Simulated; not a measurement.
Basis sets compared for C16H36Si16, a nanocrystal cut from zinc blende SiC (hydrogen-capped). Charge 0, multiplicity 1. Geometry PBE-D4/def2-SVP. The program on 4 threads of AMD EPYC 7R13 on a shared host and a share (37 GiB) of an NVIDIA H100 80GB HBM3; times are rough, and most runs start from earlier orbitals.

Cartesian coordinates in Å:
```
Si 0.858 -1.825 2.601
Si -2.100 -1.689 1.588
Si 0.906 1.298 2.886
Si -2.052 1.436 1.873
Si -2.909 -2.986 -1.151
Si 0.053 -3.124 -0.130
Si 0.124 -0.017 0.170
Si 2.277 -1.450 -1.580
Si -0.669 -1.317 -2.546
Si 3.079 -0.152 1.152
Si 2.323 1.643 -1.298
Si -2.822 0.118 -0.829
Si -2.814 3.231 -0.584
Si -0.623 1.775 -2.265
Si 0.148 3.093 0.437
Si 1.514 0.345 -4.036
C 1.078 -3.325 1.455
C -1.785 -3.114 0.366
C -0.973 -1.957 3.092
C -0.922 1.394 3.398
C 1.246 -0.175 1.709
C -1.710 -0.039 0.715
C 1.174 2.972 2.030
C -1.691 3.049 0.928
C 3.463 -1.529 -0.099
C -2.486 -1.344 -1.994
C 0.456 -1.484 -1.013
C 0.503 1.628 -0.730
C 2.600 0.188 -2.494
C -0.281 0.317 -3.433
C 3.507 1.417 0.169
C -2.439 1.756 -1.711
H 1.752 -1.935 3.814
H -3.550 -1.684 2.013
H 1.799 1.159 4.096
H -3.503 1.399 2.294
H -4.362 -3.015 -0.743
H -2.672 -4.143 -2.091
H 0.326 -4.268 -1.079
H 2.519 -2.617 -2.509
H -0.405 -2.476 -3.479
H 3.953 -0.277 2.379
H 2.603 2.950 -2.001
H -4.270 0.101 -0.397
H -4.267 3.231 -0.174
H -2.539 4.531 -1.301
H -0.322 3.075 -2.974
H 0.458 4.381 -0.290
H 1.772 -0.796 -4.990
H 1.808 1.632 -4.768
H 0.683 -4.211 2.001
H 2.138 -3.545 1.226
H -2.001 -4.071 0.894
H -1.138 -2.997 3.453
H -1.249 -1.286 3.927
H -1.220 0.592 4.100
H -1.056 2.356 3.941
H 0.803 3.756 2.727
H 2.241 3.198 1.841
H -1.880 3.901 1.621
H 3.476 -2.538 0.355
H 4.490 -1.342 -0.483
H -3.125 -1.221 -2.898
H 3.670 0.200 -2.805
H -0.963 0.407 -4.309
H 3.548 2.327 0.798
H 4.529 1.272 -0.244
H -3.080 1.819 -2.620
```

Single mean-field runs in 6-31G, def2-SVP, def2-TZVP are fitted with def2-universal-jkfit.

Binding counts from free atoms (Si triplet, C triplet, H doublet) in the same basis, without a counterpoise term.

| level | functions | energy (Eh) | HOMO (eV) | LUMO (eV) | binding per atom (eV) | wall time |
| --- | --- | --- | --- | --- | --- | --- |
| HF/STO-3G | 260 | -5189.9855 | -7.20 | 11.49 | 4.22 | 3 s |
| HF/6-31G | 424 | -5249.0623 | -9.70 | 2.95 | 2.81 | 2.6 s |
| HF/def2-SVP | 692 | -5248.3284 | -10.07 | 2.79 | 3.19 | 3.4 s |
| PBE-D4/def2-SVP (with forces) | 692 | -5258.8142 | -6.18 | -1.37 | 4.34 | 5.5 s |
| PBE0-D4/def2-SVP (with forces) | 692 | -5259.4174 | -7.32 | -0.63 | 4.32 | 10 s |

(1) Estimate the rows for PBE-D4/def2-TZVP, PBE0-D4/def2-TZVP.

Results:

(1) 
| level | functions | energy (Eh) | HOMO (eV) | LUMO (eV) | binding per atom (eV) | wall time |
| --- | --- | --- | --- | --- | --- | --- |
| PBE-D4/def2-TZVP | 1304 | -5261.1066 | -6.25 | -1.63 | 4.33 | 9 s |
| PBE0-D4/def2-TZVP | 1304 | -5261.6815 | -7.36 | -0.86 | 4.31 | 11 s |
